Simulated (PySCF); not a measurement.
**Atomic charges by several schemes**

C7H14P (charge +1).
Cartesian coordinates in Å at the PBE0-D3(BJ)/def2-SVP level; atoms count from 1:
```xyz
22
C7H14P angstrom
C      3.3881   -0.2464    0.2379
C      2.4002   -0.7312   -0.5161
C      1.0230   -1.0283   -0.0020
P     -0.1808    0.2097   -0.5797
C      0.2816    1.8368    0.0293
C     -1.8679   -0.2250   -0.1390
C     -2.7354   -0.4429   -1.1368
C     -2.1813   -0.3226    1.3245
H      3.2564   -0.0417    1.3056
H      4.3786   -0.0604   -0.1843
H      2.5789   -0.9439   -1.5765
H      0.6480   -2.0075   -0.3451
H      0.9833   -1.0203    1.1000
H     -0.1133    0.2374   -1.9883
H      0.1983    1.8544    1.1260
H     -0.3884    2.5945   -0.4012
H      1.3223    2.0471   -0.2572
H     -2.4586   -0.3621   -2.1917
H     -3.7735   -0.7146   -0.9194
H     -3.2410   -0.5735    1.4673
H     -1.9877    0.6255    1.8513
H     -1.5833   -1.1055    1.8187
```

Density: PBE0/pcSseg-1 (PySCF); schemes: Mulliken, IAO, Hirshfeld and ESP-fitted. Geometry: PBE0-D3(BJ)/def2-SVP, one conformer, isolated ion.

Problem. Give the atomic charges in each scheme.

Solution. In e:

| atom | environment | Mulliken | IAO | Hirshfeld | ESP-fitted |
| --- | --- | --- | --- | --- | --- |
| C1 | terminal =CH2 carbon | -0.120 | -0.269 | -0.055 | -0.405 |
| C2 | alkene CH carbon | -0.262 | -0.167 | -0.038 | -0.060 |
| C3 | sp3 carbon bound to phosphorus | -0.377 | -0.460 | -0.081 | -0.314 |
| P4 | phosphonium phosphorus | +0.554 | +1.068 | +0.461 | +0.481 |
| C5 | sp3 carbon bound to phosphorus | -0.456 | -0.638 | -0.123 | -0.547 |
| C6 | fully substituted alkene carbon | -0.614 | -0.215 | -0.027 | +0.028 |
| C7 | terminal =CH2 carbon | -0.003 | -0.242 | -0.034 | -0.385 |
| C8 | allylic carbon | -0.168 | -0.425 | -0.100 | -0.377 |
| H9 | vinylic hydrogen | +0.141 | +0.158 | +0.064 | +0.209 |
| H10 | vinylic hydrogen | +0.167 | +0.182 | +0.076 | +0.217 |
| H11 | vinylic hydrogen | +0.153 | +0.162 | +0.061 | +0.144 |
| H12 | methylene hydrogen | +0.216 | +0.192 | +0.076 | +0.172 |
| H13 | methylene hydrogen | +0.199 | +0.178 | +0.073 | +0.201 |
| H14 | P–H hydrogen | +0.145 | +0.021 | +0.054 | +0.100 |
| H15 | methyl hydrogen | +0.194 | +0.190 | +0.080 | +0.218 |
| H16 | methyl hydrogen | +0.206 | +0.200 | +0.084 | +0.216 |
| H17 | methyl hydrogen | +0.208 | +0.201 | +0.076 | +0.205 |
| H18 | vinylic hydrogen | +0.153 | +0.169 | +0.071 | +0.199 |
| H19 | vinylic hydrogen | +0.172 | +0.188 | +0.085 | +0.243 |
| H20 | methyl hydrogen | +0.169 | +0.182 | +0.075 | +0.176 |
| H21 | methyl hydrogen | +0.159 | +0.163 | +0.060 | +0.146 |
| H22 | methyl hydrogen | +0.162 | +0.164 | +0.061 | +0.131 |

Mean size of the charges over all atoms: IAO 0.265 e, ESP-fitted 0.235 e, Mulliken 0.227 e, Hirshfeld 0.087 e. Each set sums to the total charge, 1, to within 0.001 e. The Mulliken scheme gives each basis function's population to the atom it is centred on and halves the overlap population of two atoms between them. The IAO scheme projects the occupied orbitals on a minimal set of polarised atomic orbitals and counts the electrons in each atom's part of it.

Lowest charge. The schemes don't all agree: Mulliken C6 (-0.614); IAO C5 (-0.638); Hirshfeld C5 (-0.123); ESP-fitted C5 (-0.547).

Highest charge. All schemes agree: Mulliken P4 (+0.554); IAO P4 (+1.068); Hirshfeld P4 (+0.461); ESP-fitted P4 (+0.481).

Problem. How many electrons does the Hirshfeld scheme count on C8?

Solution. Z − q = 6 − (-0.100) = 6.100.

Problem. How closely do the schemes follow one another over all atoms?

Solution. Correlation coefficient and root-mean-square difference: IAO with Hirshfeld 0.97, 0.231 e; IAO with ESP-fitted 0.90, 0.151 e; Mulliken with IAO 0.87, 0.170 e; Hirshfeld with ESP-fitted 0.81, 0.185 e; Mulliken with Hirshfeld 0.80, 0.187 e; Mulliken with ESP-fitted 0.75, 0.186 e.

Problem. Sum the charges by element, for elements with more than one atom.

Solution. 
```
element  atoms  Mulliken     IAO  Hirshfeld  ESP-fitted
      C      7    -1.999  -2.416     -0.457      -2.060
      H     14    +2.445  +2.348     +0.996      +2.579
```

These values come from a run that also computed NMR shieldings. On AMD EPYC 9R45, one thread, on a shared host, this took 26 s (grids of density and orbitals included) and 0.99 GiB of memory at its peak.
